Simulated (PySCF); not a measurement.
Ag(PMe3)(SMe), C4H12AgPS (singlet state).
Cartesian coordinates in Å at the PBE0-D3(BJ)/def2-SVP level; atoms count from 1:
```
atom  x, y, z in Å
Ag1    0.1292   -0.3274   -1.4362
P2     0.1577   -0.3832    0.9336
C3     0.7524   -1.9532    1.6592
C4     1.2139    0.8783    1.7342
C5    -1.4681   -0.1400    1.7364
H6     0.7351   -1.9196    2.7597
H7     1.7792   -2.1474    1.3171
H8     0.1163   -2.7788    1.3089
H9     2.2506    0.7511    1.3913
H10    0.8765    1.8800    1.4311
H11    1.1785    0.7973    2.8319
H12   -1.8824    0.8323    1.4327
H13   -2.1602   -0.9239    1.3964
H14   -1.3870   -0.1743    2.8342
S15    0.1562   -0.3782   -3.7656
C16   -0.5215    1.2414   -4.2703
H17   -1.5561    1.3871   -3.9266
H18   -0.5254    1.2709   -5.3705
H19    0.0924    2.0811   -3.9131
```

Method: PBE0-D3(BJ)/def2-SVP geometry optimisation, gas phase, def2 core potentials past Kr (PySCF 2.14.0).

Q: Which atoms are bound to Ag1, and at what distances?

A: 2 atoms: S15 2.330 Å, P2 2.371 Å. The nearest atom not counted as bound is C16, at 3.30 Å.

Q: What is the shape at Ag1?

A: Almost linear: angle 177.1°.

Q: What are the other bond lengths?

A: P2–C3, P2–C4, P2–C5 1.829 Å; C3–H6 and 8 like bonds 1.100 Å; S15–C16 1.827 Å; C16–H17, C16–H18, C16–H19 1.100 Å.

Q: Give some angles away from the centre.

A: Ag1–P2–C3 114.9°, C3–P2–C4 103.3°, Ag1–S15–C16 104.6°.

Q: What are the rotational constants (commonest isotopes, rigid rotor)?

A: A = 2847, B = 520.2, C = 502.9 MHz: a near-prolate asymmetric top.

Point group: near Cs, missed by 0.11 Å at most; the miss may be what the optimiser left on a soft mode. Charge 0, singlet. Whether it is a minimum is left open (no frequencies).

Hardware: an Arm Neoverse V1 with one thread, on a shared host. Cost: 3.0 min, 0.85 GiB resident at most. This is the geometry optimisation.
